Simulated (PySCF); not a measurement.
Cost of excited-state runs on VCl(NMe2)3, C6H18ClN3V, doublet

Bonds: V1-Cl2, V1-N3, V1-N12, V1-N21, N3-C4, N3-C5, N12-C13, N12-C14, N21-C22, N21-C23. C4 carries H6, H7, H8; C5 carries H9, H10, H11; C13 carries H15, H16, H17; C14 carries H18, H19, H20; C22 carries H24, H25, H26; C23 carries H27, H28, H29.

PySCF with density fitting, on 2 threads of an Arm Neoverse V2, shared host. Command: `OMP_NUM_THREADS=2 python excited_run.py task.json out`

**Question.** How long does each of these runs take, and how much memory?
- open-shell absorption, B3LYP/def2-SVP (def2-TZVP on V); 15 states; Tamm-Dancoff; writes grids
- open-shell absorption, X3LYP/def2-SVP (def2-TZVP on V); 4 states; Tamm-Dancoff; IEF-PCM dimethylsulfoxide

**Answer.** 
```
                  run                            level  basis functions  wall time  peak memory (GiB)
open-shell absorption  B3LYP/def2-SVP (def2-TZVP on V)              279    4.9 min                1.4
open-shell absorption  X3LYP/def2-SVP (def2-TZVP on V)              279      5 min                  2
```
Times from a shared host are rough.
